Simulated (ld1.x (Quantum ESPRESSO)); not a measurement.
# Logarithmic derivatives: Am (Z = 95), TM

```
Element                 : Am (Z = 95)
Generator               : ld1.x (Quantum ESPRESSO) 7.5
Type                    : norm-conserving Troullier–Martins (Kleinman–Bylander form)
Functional              : PBE
Relativity              : scalar-relativistic
Frozen core             : [Xe] 4f14 5d10 5f6
Valence charge          : 11
Reference configuration : 6s2 6p6 6d2 7s1 7p0
Partial waves           : 6s (bound): rc 1.35 bohr; 6p (bound): rc 2.00 bohr; 6d (bound): rc 4.00 bohr
Local potential         : all-electron potential smoothed inside 3.00 bohr (lloc = -2)
Core correction         : Bessel-smoothed model core inside 0.90 bohr
```

Occupied shells without a wave of their own: 7s. They enter only through the test configuration that unscreens the potential, and ld1.x also counts them in the model core charge.

The phase is arctan(r·u′/u) with u = r·R(r), unwrapped; energies in Ry, scanned from -6 to 5 Ry. A pole is an energy at which the radial function vanishes at the test radius. The pseudo phase is shifted by a multiple of π to meet the all-electron one at the reference energy, and phase errors are pseudo minus all-electron; the curves can meet again beyond the range given. Levels narrower than the energy grid can be missing from the lists of poles. n/a: not evaluated, since a narrow level or a reset projector energy made the automatic matching unsafe.

Problem. For each channel, where are the poles, and over which energies does the pseudopotential scatter like the atom?

Solution.

```
channel  radius (bohr)  reference energy (Ry)  poles, all-electron  poles, pseudo  unbroken range about the reference energy with phases within 0.05 rad  phase error 1 Ry above the reference energy (rad)
      s           4.33                  -3.91           0.21, 3.39     0.34, 3.18                                                                    n/a                                                n/a
      p           4.33                  -1.81           1.04, 4.58     1.12, 4.73                                                                    n/a                                                n/a
      d           4.33                  -0.13           0.09, 2.44     0.09, 2.55                                                              below 0.9                                             +0.049
```

The potential misses its own reference levels by up to 0.5 eV. ld1.x takes every shell without a wave as core, so the model core holds the 7s electrons as well and exchange and correlation see them twice. This cancels in the reference configuration, but the file is broken for other ones, and its errors say nothing about a proper core correction.

Phases in the s channel:

```csv
E (Ry),all-electron,pseudo
-6.00,1.473,1.473
-5.48,1.468,1.468
-4.96,1.462,1.462
-4.44,1.455,1.455
-3.92,1.437,1.437
-3.40,-1.705,-1.705
-2.88,-1.719,-1.719
-2.36,-1.739,-1.738
-1.84,-1.769,-1.769
-1.32,-1.827,-1.825
-0.80,-2.003,-1.985
-0.28,-4.083,-3.755
0.24,-4.725,-4.673
0.76,-4.886,-4.834
1.28,-5.206,-5.049
1.80,-7.200,-6.788
2.32,-7.683,-7.666
2.84,-7.794,-7.803
3.36,-7.851,-7.879
3.88,-7.898,-7.977
4.40,-7.953,-8.822
4.92,-8.057,-10.842
```

Time and hardware: the run behind this needed 3 s of wall time on one thread (processor not recorded).
